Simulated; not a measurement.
C3H8BNO, SMILES `BNCOC=C`: the same geometry under several functionals.

```yaml
crystal:
  periodic: [false, false, false]
  atoms:
    - {symbol: B, position_ang: [-2.166285, 1.631716, 0.038640]}
    - {symbol: N, position_ang: [-1.609760, 0.430505, -0.379619]}
    - {symbol: C, position_ang: [-0.407875, -0.147523, 0.113368]}
    - {symbol: O, position_ang: [0.581271, -0.068138, -0.896078]}
    - {symbol: C, position_ang: [1.774951, -0.617074, -0.605680]}
    - {symbol: C, position_ang: [2.158464, -1.197035, 0.528111]}
    - {symbol: H, position_ang: [-1.618328, 2.245378, 0.907674]}
    - {symbol: H, position_ang: [-3.179655, 2.006106, -0.472743]}
    - {symbol: H, position_ang: [-2.043415, -0.100122, -1.120233]}
    - {symbol: H, position_ang: [-0.549379, -1.203238, 0.378574]}
    - {symbol: H, position_ang: [-0.084629, 0.406003, 1.000323]}
    - {symbol: H, position_ang: [2.442806, -0.529627, -1.455826]}
    - {symbol: H, position_ang: [3.163508, -1.589452, 0.593296]}
    - {symbol: H, position_ang: [1.525426, -1.296699, 1.398994]}
basis:
  gaussian: {orbitals: def2-TZVPP}
hamiltonian: {xc: {name: B2PLYP}}
```

```sh
$ dft run in.yaml --threads 4 --pin off --events-out ev --progress --plain --max-ram 10444MiB
```

Shortened log:

```
Functional definition: B2PLYP
1782 factors; integrals over basis functions are off by at most 9.0e-4 eV
mean field evaluation 1: about -7435.7718 eV, gradient 5.4e1 eV
mean field evaluation 2: about -7435.9605 eV, gradient 5.4e1 eV
mean field evaluation 4: about -7441.9862 eV, gradient 6.6e0 eV
mean field evaluation 8: about -7442.0798 eV, gradient 4.8e-1 eV
mean field evaluation 16: about -7442.0803 eV, gradient 4.3e-4 eV
mean field -7442.08032260 eV, -273.4914074322 hartree, gradient 3.8e-6 eV, S^2 0.000000; 0 other end points of the search recorded, 0 dependent functions left out
6 core orbitals not correlated: weight in the atoms' cores, before any rotation towards them, 1.000 or more for the frozen orbitals, at most 0.000 for the correlated occupied ones
reference -7442.08051620 eV, -273.4914145469 hartree; 17, 17 occupied and 275, 275 virtual orbitals, 1782 factors
second order -34.36504800 eV of doubles, -0.00000000 eV of singles
Total energy: -7451.35907916 eV, -273.8323954464 hartree
```

Run time 5.5 s (4 threads of an Intel Xeon Platinum 8488C on a shared host); peak host memory 0.92 GiB.

Changing it to `hamiltonian: {xc: r2scan, dispersion: d4}` and forces (abridged; 3.6 s):

```
Functional definition: r2SCAN
mean field evaluation 16: about -7453.1870 eV, gradient 1.3e-2 eV
mean field -7453.18696829 eV, -273.8995691332 hartree, gradient 7.3e-5 eV, S^2 0.000000
Total energy: -7453.25424763 eV, -273.9020416032 hartree
Atom 0 force    -0.089477     0.171629     0.048654 eV/Å
Atom 1 force    -0.100658     0.023343    -0.072254 eV/Å
Atom 2 force    -0.098912    -0.115352     0.354673 eV/Å
Atom 3 force    -0.019239     0.154028    -0.356499 eV/Å
Atom 4 force     0.238017    -0.046766    -0.121955 eV/Å
Atom 5 force     0.057454    -0.109918     0.234296 eV/Å
Atom 6 force    -0.013039    -0.031108    -0.032723 eV/Å
Atom 7 force     0.038190    -0.021545     0.015180 eV/Å
Atom 8 force    -0.007210    -0.032518    -0.032254 eV/Å
Atom 9 force     0.009053    -0.014069    -0.004142 eV/Å
Atom 10 force     0.006144    -0.001690    -0.001832 eV/Å
Atom 11 force    -0.020431     0.012776    -0.006510 eV/Å
Atom 12 force    -0.018509     0.011162    -0.005070 eV/Å
Atom 13 force     0.018617     0.000028    -0.019564 eV/Å
Dipole moment:     0.005454    -0.315599    -0.012405 e Å
```

The same input with `hamiltonian: {xc: {name: wB97X-V}}` (abridged; 6 s):

```
Functional definition: wB97X-V
mean field evaluation 16: about -7455.3074 eV, gradient 1.8e-4 eV
mean field -7455.30741453 eV, -273.9774940950 hartree, gradient 1.9e-5 eV, S^2 0.000000
Total energy: -7455.30741206 eV, -273.9774940042 hartree
```
